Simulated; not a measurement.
Species: Lr15+. Configuration: [Hg] 5f8. Method: scalar-relativistic Kohn-Sham, PBE, spin-unpolarised, spherical densities, point nucleus; computed with a radial shooting solver on a logarithmic mesh with Libxc functionals.

Normalised radial functions P(r) = r R(r), r in bohr:

r,4d
0.002272,0.0009
0.002603,0.0013
0.002982,0.0018
0.003444,0.0026
0.003946,0.0037
0.004557,0.0054
0.005221,0.0076
0.005981,0.0108
0.006908,0.0156
0.007914,0.0220
0.00914,0.0314
0.01047,0.0439
0.012,0.0610
0.01385,0.0858
0.01587,0.1175
0.01833,0.1625
0.021,0.2183
0.02426,0.2944
0.02779,0.3848
0.03184,0.4945
0.03677,0.6312
0.04212,0.7761
0.04865,0.9370
0.05574,1.0817
0.06386,1.1986
0.07375,1.2631
0.08449,1.2365
0.09758,1.0839
0.1118,0.8023
0.1291,0.3583
0.1479,-0.1712
0.1695,-0.7521
0.1957,-1.3372
0.2242,-1.7724
0.259,-2.0299
0.2967,-2.0468
0.3399,-1.8593
0.3925,-1.5035
0.4497,-1.1060
0.5194,-0.7097
0.595,-0.4136
0.6817,-0.2120
0.7873,-0.0897
0.902,-0.0339
1.042,-0.0100
1.193,-0.0026
1.378,-0.0005
1.579,-0.0001
1.809,0.0000
2.089,0.0000
2.394,0.0000
2.765,0.0000
3.167,0.0000

4d: eigenvalue -1406.5 eV, 1 radial node at r = 0.142 bohr, <r> = 0.301 bohr, 90 % of the charge inside 0.443 bohr.

Run time: the calculation behind this needed 0.18 s of wall time on one thread (processor not recorded).
